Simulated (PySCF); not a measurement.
**How methods differ on the ionisation energy of Bh⁹⁸⁺**

Bh⁹⁸⁺ [He] 2s2 2p5 [2p1/2^2 2p3/2^3, M_J = 3/2] → Bh⁹⁹⁺ [He] 2s2 2p4 [2p1/2^2 2p3/2^2, M_J = 2], as a difference of total energies. Computed with PySCF 2.14 in an even-tempered Gaussian basis (16 s from 110 bohr⁻², ratio 2.4; 14 p from 140 bohr⁻², ratio 2.4; 5 d from 480 bohr⁻², ratio 2.6; 4 f from 720 bohr⁻², ratio 2.6), with the two-component X2C-1e Hamiltonian. Correlated levels: nothing frozen; the 26 highest virtual spinors dropped. "Screened" scales the spin-orbit matrix elements by Boettger's factors to mimic the two-electron term; Breit and QED terms are absent.

```json
{"method": "GHF (spin-free)", "ionisation energy (eV)": "37779.2"}
{"method": "GMP2 (spin-free)", "ionisation energy (eV)": "37781.3"}
{"method": "GHF (screened spin-orbit)", "ionisation energy (eV)": "35767.0"}
{"method": "GMP2 (screened spin-orbit)", "ionisation energy (eV)": "35768.9"}
```

For this ion Breit and QED terms and the two-electron picture change, all absent here, outweigh the correlation shift from GHF to GMP2.

The spin-free rows relax to the high-spin LS determinant and lack the spin-orbit shift.

The labels give the starting determinants; with spin-orbit coupling the two ends relaxed to ⟨J²⟩ = 3.75, ⟨L²⟩ = 2.16, ⟨S²⟩ = 0.91 and ⟨J²⟩ = 6.00, ⟨L²⟩ = 3.43, ⟨S²⟩ = 1.44.

For comparison: 35700 ± 500 eV (theoretical estimate listed by NIST; NIST Atomic Spectra Database, ionization energies).
